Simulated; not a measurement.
Kinetic energies: the exact non-interacting value of the Kohn-Sham orbitals and orbital-free approximations, in hartree. Species: Be [He] 2s2; Og [Rn] 5f14 6d10 7s2 7p6; Mg [Ne] 3s2; Ag [Kr] 4d10 5s1; Cr+ [Ar] 3d5. Calculated with a radial shooting solver on a logarithmic mesh with Libxc functionals: non-relativistic Kohn-Sham, exchange-only PBE, spin-polarised, spherical densities, point nucleus. Every spin shell is full or empty, so the densities are truly spherical. Functionals are evaluated on that one density, not self-consistently.

\begin{tabular}{lrrrrr}
functional & Be & Og & Mg & Ag & Cr+ \\ \hline
exact & 14.5450 & 46322.0 & 199.547 & 5197.11 & 1042.99 \\
Thomas-Fermi & 13.053 & 44433 & 183.70 & 4917.1 & 972.97 \\
von Weizsacker & 13.603 & 14385 & 132.21 & 2203.9 & 557.24 \\
TF + vW & 26.657 & 58818 & 315.91 & 7121.0 & 1530.2 \\
TF + vW/9 & 14.565 & 46031 & 198.39 & 5162.0 & 1034.9 \\
TF + vW/5 & 15.774 & 47310 & 210.14 & 5357.9 & 1084.4 \\
revAPBEK & 14.681 & 46391 & 200.79 & 5213.5 & 1046.7 \\
Perdew 92 & 14.568 & 46034 & 198.42 & 5162.5 & 1035.0 \\
Thakkar & 14.595 & 45910 & 199.45 & 5168.8 & 1039.0 \\
LKT & 22.438 & 52692 & 267.53 & 6218.2 & 1312.6 \\
PG1 & 21.357 & 51267 & 255.05 & 6000.1 & 1258.2 \\
DePristo-Kress & 14.343 & 46222 & 199.28 & 5192.9 & 1042.0 \\
\end{tabular}

Run times: 5 timed runs behind this took 0.08 to 0.39 s of wall time each (median 0.17 s), on one thread (processor not recorded).
